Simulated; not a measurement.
Reactions of `C[O][Ga]([F])[F]`.

Computed with an electronic-structure code on PBE0-D4/def2-TZVP structures; ΔE is electronic, products minus reactants. CCSD(T)/CBS is the MP2 limit (def2-TZVPP, def2-QZVPP) plus CCSD(T) − MP2 in def2-TZVPP, frozen cores. This one scheme is used for every species. For Br, Ga outer-core shells are correlated without core-valence functions, which leaves a few kJ/mol of doubt a bond. Scalar relativity is left out up to krypton. One conformer a species, not always the lowest.

(1) Order these by ΔE at CCSD(T)/CBS, lowest first. (An estimate is asked.)
A. `C[O][Ga]([F])[F]` + `N[SiH](F)S` → `CS[SiH](N)F` + `[OH][Ga]([F])[F]`
B. `C[O][Ga]([F])[F]` + H₂O → `[OH][Ga]([F])[F]` + CH₃OH
C. `C[O][Ga]([F])[F]` + `OB(F)Br` → `COB(F)Br` + `[OH][Ga]([F])[F]`

Largest T1 diagnostic: 0.015, for `[OH][Ga]([F])[F]`.

Results:

(1) A (-11.7 kcal/mol), C (-2.5 kcal/mol), B (-0.4 kcal/mol).

Wall-clock times of runs on species here: CCSD(T)/def2-TZVPP single point (8 runs), 0.3 s to 3.3 min each. They ran on 2 to 4 threads of Arm Neoverse V1 or Arm Neoverse V2 (where recorded). Some shared hosts; development build.
